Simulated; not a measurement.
Values are calculated unless marked as measured or tabulated.
Lr, 103 electrons, occupied as [Rn] 5f14 7s2 7f1 (not the ground configuration).

Level of theory: scalar-relativistic Kohn-Sham, LDA (Slater exchange, Perdew-Wang correlation), spin-unpolarised, spherical densities, point nucleus (a radial shooting solver on a logarithmic mesh with Libxc functionals).

Energy parts (eV):
part                       energy
total                 -1021271.31
kinetic                1279165.57
electron-nucleus      -2657720.80
Hartree                 372652.41
exchange-correlation    -15368.49

Orbitals (lengths in bohr, moments of r in powers of bohr; r(max) is where P^2 peaks; r(90%) holds 90 % of the orbital's charge):
[
 {"orbital": "1s", "occ.": "2", "eigenvalue (eV)": "-154245.2", "r(max)": "0.006458", "<r^2>": "0.0001857", "r(90%)": "0.0214"},
 {"orbital": "2s", "occ.": "2", "eigenvalue (eV)": "-30185.75", "r(max)": "0.04004", "<r^2>": "0.002734", "r(90%)": "0.0752"},
 {"orbital": "2p", "occ.": "6", "eigenvalue (eV)": "-23828.82", "r(max)": "0.03567", "<r^2>": "0.002642", "r(90%)": "0.0761"},
 {"orbital": "3s", "occ.": "2", "eigenvalue (eV)": "-7888.341", "r(max)": "0.1145", "<r^2>": "0.01762", "r(90%)": "0.182"},
 {"orbital": "3p", "occ.": "6", "eigenvalue (eV)": "-6170.464", "r(max)": "0.1206", "<r^2>": "0.02001", "r(90%)": "0.197"},
 {"orbital": "3d", "occ.": "10", "eigenvalue (eV)": "-4953.724", "r(max)": "0.09920", "<r^2>": "0.01686", "r(90%)": "0.186"},
 {"orbital": "4s", "occ.": "2", "eigenvalue (eV)": "-2140.380", "r(max)": "0.2539", "<r^2>": "0.07954", "r(90%)": "0.379"},
 {"orbital": "4p", "occ.": "6", "eigenvalue (eV)": "-1583.174", "r(max)": "0.2779", "<r^2>": "0.09672", "r(90%)": "0.421"},
 {"orbital": "4d", "occ.": "10", "eigenvalue (eV)": "-1119.768", "r(max)": "0.2803", "<r^2>": "0.1044", "r(90%)": "0.444"},
 {"orbital": "4f", "occ.": "14", "eigenvalue (eV)": "-659.8985", "r(max)": "0.2383", "<r^2>": "0.09729", "r(90%)": "0.443"},
 {"orbital": "5s", "occ.": "2", "eigenvalue (eV)": "-506.7962", "r(max)": "0.5129", "<r^2>": "0.3187", "r(90%)": "0.752"},
 {"orbital": "5p", "occ.": "6", "eigenvalue (eV)": "-326.0451", "r(max)": "0.5787", "<r^2>": "0.4180", "r(90%)": "0.866"},
 {"orbital": "5d", "occ.": "10", "eigenvalue (eV)": "-164.8017", "r(max)": "0.6430", "<r^2>": "0.5597", "r(90%)": "1.02"},
 {"orbital": "5f", "occ.": "14", "eigenvalue (eV)": "-18.6910", "r(max)": "0.7632", "<r^2>": "1.197", "r(90%)": "1.57"},
 {"orbital": "6s", "occ.": "2", "eigenvalue (eV)": "-78.2192", "r(max)": "1.068", "<r^2>": "1.528", "r(90%)": "1.66"},
 {"orbital": "6p", "occ.": "6", "eigenvalue (eV)": "-36.8276", "r(max)": "1.315", "<r^2>": "2.549", "r(90%)": "2.18"},
 {"orbital": "7s", "occ.": "2", "eigenvalue (eV)": "-10.5482", "r(max)": "2.747", "<r^2>": "11.16", "r(90%)": "4.57"},
 {"orbital": "7f", "occ.": "1", "eigenvalue (eV)": "-0.3704", "r(max)": "31.55", "<r^2>": "927.3", "r(90%)": "39.9"}
]

The highest occupied level is 7f at -0.370 eV. Summed over all electrons, <r^2> = 997.0 bohr^2, which gives a Langevin (diamagnetic) susceptibility term of -790 x 10^-6 cm^3/mol.

Timing: the run behind this took 0.25 s (wall time) on one thread (processor not recorded).
